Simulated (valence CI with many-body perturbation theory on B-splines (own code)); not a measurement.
# Rf C: calculated level list

Method: configuration interaction combined with many-body perturbation theory (CI+MBPT): three valence electrons over a frozen Dirac-Fock core [He], a basis of 11 s, 11 p, 9 d, 7 f, 5 g, 2 h, 1 i functions for each j, with the one-electron correlation potential Σ1, the two-electron term Σ2, the three-electron term Σ3, Breit, model QED; selected CI, second order for the rest (own B-spline code, finite nucleus).

No measured spectrum was set against this ion. As an estimate, large intervals hold to a few tenths of a per cent, small ones and those within an open d or f shell to about a per cent.

Levels 1 to 45 of 87, with energies above the lowest level, (2s^2 2p1/2) J=1/2. "Leading %" is the weight of the configuration and term that name the level; weights of strongly mixed levels are sums over their largest components and can fall short. In the jj column 3d3/2^4 stands for four electrons in 3d with j = 3/2. Lifetimes count E1, E2, E3, M1 and M2 decay at the calculated energies, and are blank where another channel may lead or the interval is too uncertain; long ones can be off by a factor of two.

| No. | Configuration | Term | J | E (eV) | Leading % | Lifetime | g | Leading jj |
| --- | --- | --- | --- | --- | --- | --- | --- | --- |
| 1 | 2s²2p | ²P° | 1/2 | 0 | 100 |  | 0.550 | 2s^2 2p1/2 (100 %) |
| 2 | 2s2p² | ⁴P | 1/2 | 498 | 46 | 16.9 ps | 1.911 | 2s 2p1/2^2 (100 %) |
| 3 | 2s²2p | ²P° | 3/2 | 7625 | 99 | 224 fs | 1.259 | 2s^2 2p3/2 (99 %) |
| 4 | 2s2p² | ⁴P | 3/2 | 7968 | 89 | 153 fs | 1.571 | 2s 2p1/2 2p3/2 (100 %) |
| 5 | 2s2p² | ²D | 5/2 | 8008 | 66 | 11.8 ps | 1.247 | 2s 2p1/2 2p3/2 (100 %) |
| 6 | 2s2p² | ²D | 3/2 | 8140 | 60 | 2.04 fs | 0.936 | 2s 2p1/2 2p3/2 (100 %) |
| 7 | 2s2p² | ²P | 1/2 | 8143 | 67 | 1.96 fs | 1.275 | 2s 2p1/2 2p3/2 (100 %) |
| 8 | 2p³ | ²P° | 3/2 | 8643 | 50 | 2.73 fs | 1.263 | 2p1/2^2 2p3/2 (99 %) |
| 9 | 2s2p² | ⁴P | 5/2 | 15618 | 66 | 8.23 fs | 1.381 | 2s 2p3/2^2 (100 %) |
| 10 | 2s2p² | ²S | 1/2 | 15800 | 67 | 2.55 fs | 1.878 | 2s 2p3/2^2 (100 %) |
| 11 | 2s2p² | ²P | 3/2 | 15801 | 57 | 1.32 fs | 1.133 | 2s 2p3/2^2 (100 %) |
| 12 | 2p³ | ⁴S° | 3/2 | 16179 | 56 | 1.34 fs | 1.401 | 2p1/2 2p3/2^2 (100 %) |
| 13 | 2p³ | ²D° | 5/2 | 16194 | 100 | 1.37 fs | 1.117 | 2p1/2 2p3/2^2 (100 %) |
| 14 | 2p³ | ²P° | 1/2 | 16298 | 100 | 1.30 fs | 0.550 | 2p1/2 2p3/2^2 (100 %) |
| 15 | 2p³ | ²P° | 3/2 | 23892 | 50 | 892 as | 1.255 | 2p3/2^3 (100 %) |
| 16 | 2s²3s | ²S | 1/2 | 25002 | 98 | 557 as | 1.954 | 2s^2 3s (98 %) |
| 17 | 2s²3p | ²P° | 1/2 | 25154 | 97 | 13.4 fs | 0.626 | 2s^2 3p1/2 (97 %) |
| 18 | 2s2p3s | ⁴P° | 1/2 | 25325 | 86 | 611 as | 2.341 | 2s 2p1/2 3s (99 %) |
| 19 | 2s2p3s | ⁴P° | 3/2 | 25358 | 57 | 562 as | 1.468 | 2s 2p1/2 3s (100 %) |
| 20 | 2s2p3s | ²P° | 1/2 | 25423 | 96 | 654 as | 0.586 | 2s 2p1/2 3s (99 %) |
| 21 | 2s2p3p | ⁴D | 1/2 | 25450 | 72 | 976 as | 0.206 | 2s 2p1/2 3p1/2 (100 %) |
| 22 | 2s2p3p | ⁴D | 3/2 | 25481 | 38 | 382 as | 1.022 | 2s 2p1/2 3p1/2 (100 %) |
| 23 | 2s2p3p | ⁴P | 1/2 | 25580 | 44 | 629 as | 1.839 | 2s 2p1/2 3p1/2 (99 %) |
| 24 | 2p²3s | ⁴P | 1/2 | 25901 | 44 | 675 as | 1.957 | 2p1/2^2 3s (98 %) |
| 25 | 2p²3p | ²P° | 1/2 | 26012 | 48 | 251 as | 0.618 | 2p1/2^2 3p1/2 (98 %) |
| 26 | 2s²3p | ²P° | 3/2 | 27408 | 99 | 8.66 fs | 1.301 | 2s^2 3p3/2 (99 %) |
| 27 | 2s²3d | ²D | 3/2 | 27491 | 98 | 122 as | 0.767 | 2s^2 3d3/2 (98 %) |
| 28 | 2s2p3p | ⁴P | 3/2 | 27730 | 32 | 1.98 fs | 1.376 | 2s 2p1/2 3p3/2 (100 %) |
| 29 | 2s2p3p | ²D | 5/2 | 27765 | 43 | 9.48 fs | 1.270 | 2s 2p1/2 3p3/2 (100 %) |
| 30 | 2s2p3p | ²D | 3/2 | 27776 | 42 | 915 as | 1.203 | 2s 2p1/2 3p3/2 (100 %) |
| 31 | 2s2p3p | ²P | 1/2 | 27781 | 45 | 544 as | 1.350 | 2s 2p1/2 3p3/2 (100 %) |
| 32 | 2s2p3d | ⁴F° | 3/2 | 27799 | 66 | 430 as | 0.584 | 2s 2p1/2 3d3/2 (100 %) |
| 33 | 2s2p3d | ²F° | 5/2 | 27835 | 39 | 809 as | 0.952 | 2s 2p1/2 3d3/2 (100 %) |
| 34 | 2s2p3d | ²P° | 3/2 | 27856 | 30 | 108 as | 1.076 | 2s 2p1/2 3d3/2 (100 %) |
| 35 | 2s2p3d | ⁴D° | 1/2 | 27862 | 51 | 99.4 as | 0.459 | 2s 2p1/2 3d3/2 (100 %) |
| 36 | 2s²3d | ²D | 5/2 | 27996 | 98 | 154 as | 1.170 | 2s^2 3d5/2 (98 %) |
| 37 | 2p²3p | ²P° | 3/2 | 28283 | 35 | 704 as | 1.290 | 2p1/2^2 3p3/2 (93 %) |
| 38 | 2s2p3d | ⁴P° | 5/2 | 28309 | 32 | 153 as | 1.280 | 2s 2p1/2 3d5/2 (100 %) |
| 39 | 2s2p3d | ²F° | 7/2 | 28344 | 43 | 155 as | 1.185 | 2s 2p1/2 3d5/2 (100 %) |
| 40 | 2p²3d | ²D | 3/2 | 28351 | 44 | 760 as | 0.766 | 2p1/2^2 3d3/2 (99 %) |
| 41 | 2s2p3d | ²F° | 5/2 | 28360 | 43 | 153 as | 1.062 | 2s 2p1/2 3d5/2 (100 %) |
| 42 | 2s2p3d | ²P° | 3/2 | 28370 | 38 | 158 as | 1.153 | 2s 2p1/2 3d5/2 (94 %) |
| 43 | 2p²3d | ²D | 5/2 | 28863 | 38 | 154 as | 1.170 | 2p1/2^2 3d5/2 (99 %) |
| 44 | 2s2p3s | ⁴P° | 5/2 | 32981 | 100 | 861 as | 1.523 | 2s 2p3/2 3s (100 %) |
| 45 | 2s2p3s | ²P° | 3/2 | 33031 | 73 | 476 as | 1.346 | 2s 2p3/2 3s (100 %) |

The ionisation energy to 2s² ¹S0 of the next ion comes out as 43378 eV (NIST: 43400 ± 500 eV (theoretical)). All 87 levels together are meant to be complete up to 35046 eV.

Run time: the calculation behind this took 94 s of wall time on one thread of Intel Xeon Platinum 8488C (Sapphire Rapids). The host was shared, so the time is rough.
